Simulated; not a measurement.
Consider the ligand exchange at the Si–C bond: `C#C[SiH2]CO` + `BO` → `BO[SiH2]C#C` + CH₃OH.

Calculated with an electronic-structure code (gas phase, PBE0-D4/def2-TZVP geometries, no zero-point term in ΔE). CBS: MP2 limit from def2 TZ/QZ plus the TZ coupled-cluster correction, frozen cores. This one scheme is used for every species. Functionals use def2-TZVPP. One conformer a species, not always the lowest.

CCSD(T)/CBS gives -99.1 kJ/mol.

Question: Another level gave -98.2 kJ/mol. Which?
A. PBE-D4/def2-TZVPP
B. BHLYP/def2-TZVPP
C. CCSD(T)/def2-TZVPP
D. r2SCAN/def2-TZVPP

Answer: C. CCSD(T)/def2-TZVPP -98.2, r2SCAN -93.7, PBE-D4 -79.2, BHLYP -110.2 kJ/mol.

Largest T1 diagnostic among the species: 0.014.

From PBE to PBE0 (25 % exact exchange), in def2-TZVPP and without D4, ΔE moves by −7.8 kJ/mol. In def2-TZVPP, CCSD(T) changes the Hartree–Fock value by +26.7 kJ/mol (the triples alone add +4.0 kJ/mol) and MP2 changes it by +24.7 kJ/mol. Leaving LDA and LC-ωPBE aside and taking each functional with its dispersion term where it has one, the values, not all of them listed here, spread over 29.7 kJ/mol, from BHLYP-D4 to revPBE-D4. LDA lies +5.2 kJ/mol from PBE without D4.

CCSD(T)/CBS has its own doubt, a few kJ/mol and more with outer-core shells, so smaller differences from it don't rank the levels.

Wall times of runs on species here (5 to 11 atoms): revPBE-D4/def2-TZVPP single point (4 runs), 0.55 to 2.1 s each; PBE0-D4/def2-TZVP vibrational analysis (4 runs), 13 s to 2.9 min each. They ran on 2 to 4 threads of Intel Xeon Platinum 8488C or virtual AMD Turin (where recorded). Some hosts were shared, and the program was a development build.
